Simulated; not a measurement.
Reactions of CH₃ClFGaO, SMILES `C[O][Ga]([F])[Cl]`.

Calculated with an electronic-structure code (gas phase, PBE0-D4/def2-TZVP geometries, no zero-point term in ΔE). CCSD(T)/CBS is the MP2 limit (def2-TZVPP, def2-QZVPP) plus CCSD(T) − MP2 in def2-TZVPP, frozen cores. This one scheme is used for every species. DFT in def2-TZVPP. For Br, Ga outer-core shells are correlated without core-valence functions, which leaves a few kJ/mol of doubt a bond. Scalar relativity is left out up to krypton. One conformer a species, not always the lowest.

| reaction | PBE0-D4 (kJ/mol) | HF/CBS(def2) (kJ/mol) | r2SCAN-D4 (kJ/mol) |
| --- | --- | --- | --- |
| `C[O][Ga]([F])[Cl]` + `N[SiH](F)Br` → `CN[SiH](F)Br` + `[OH][Ga]([F])[Cl]` | -24 | -15 | -20 |
| `C[O][Ga]([F])[Cl]` + H–F → `C[O][Ga]([F])[F]` + HCl | 43 | 32 | 36 |
| `C[O][Ga]([F])[Cl]` + HCl → `C[O][Ga]([Cl])[Cl]` + H–F | -42 | -30 | -34 |
| `C[O][Ga]([F])[Cl]` + H₂O → `C[O][Ga]([OH])[Cl]` + H–F | 21 | 33 | 24 |

Problem. Give the CCSD(T)/CBS values in the same order. (An estimate is asked.)

Solution. Computed: -23, 42, -40, 18 kJ/mol.

Largest T1 diagnostic: 0.014, for `C[O][Ga]([F])[F]`.

Wall-clock times of runs on species here: PBE0-D4/def2-TZVP vibrational analysis (8 runs), 0.8 s to 5.2 min each. They ran on 2 to 4 threads of various AMD EPYC, Arm Neoverse and Intel Xeon processors (where recorded). Some shared hosts; development build.
